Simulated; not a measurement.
Reactions of C2H7GeNSi (`[SiH3]N=C=[CH][GeH3]`).

Computed with an electronic-structure code on PBE0-D4/def2-TZVP structures; ΔE is electronic, products minus reactants. CCSD(T)/CBS is the MP2 limit (def2-TZVPP, def2-QZVPP) plus CCSD(T) − MP2 in def2-TZVPP, frozen cores. This one scheme is used for every species, atoms too. DFT in def2-TZVPP. Open shells (•) are unrestricted, without spin–orbit coupling. Spin–orbit coupling would lower the free atoms: a little for C, Si; clearly for Ge. Bonds to Ge are less sure, by a few kJ/mol each and by 10 to 20 or more in all where they break to atoms, as the def2 sets lack core-valence functions. Scalar relativity is left out up to krypton. Each species was taken in one conformer, which may not be the lowest.

```json
{"reaction": "`[SiH3]N=C=[CH][GeH3]` → `[SiH3]/N=[C]1/[CH2][GeH2]1`", "CCSD(T)/CBS(def2) (eV)": "1.01"}
{"reaction": "`[SiH3]N=C=[CH][GeH3]` → `[GeH3][NH]C1=C[SiH2]1`", "CCSD(T)/CBS(def2) (eV)": "0.86"}
{"reaction": "`[SiH3]N=C=[CH][GeH3]` → 2 C• + Ge• + 7 H• + N• + Si•", "CCSD(T)/CBS(def2) (eV)": "43.29"}
{"reaction": "`[SiH3]N=C=[CH][GeH3]` → `C[SiH]([GeH3])C#N`", "CCSD(T)/CBS(def2) (eV)": "-1.20"}
{"reaction": "`[SiH3]N=C=[CH][GeH3]` → `N=C=C[SiH2][GeH3]`", "CCSD(T)/CBS(def2) (eV)": "?"}
```

Q: Fill in the missing values. (Estimate.)

A: Computed: `[SiH3]N=C=[CH][GeH3]` → `N=C=C[SiH2][GeH3]`: +0.32 eV.

Largest T1 diagnostic: 0.014, for `[SiH3]/N=[C]1/[CH2][GeH2]1`.

Wall-clock times of runs on species here (12 atoms): PBE0-D4/def2-TZVPP single point (5 runs), 2.7 to 6 s each; MP2/def2-QZVPP single point (5 runs), 24 to 39 s each; PBE0-D4/def2-TZVP vibrational analysis (2 runs), 4 to 5.5 min each; CCSD(T)/def2-TZVPP single point (5 runs), 96 s to 6.9 min each. They ran on 4 threads of various Arm Neoverse and Intel Xeon processors (where recorded). Some hosts were shared, and the program was a development build.
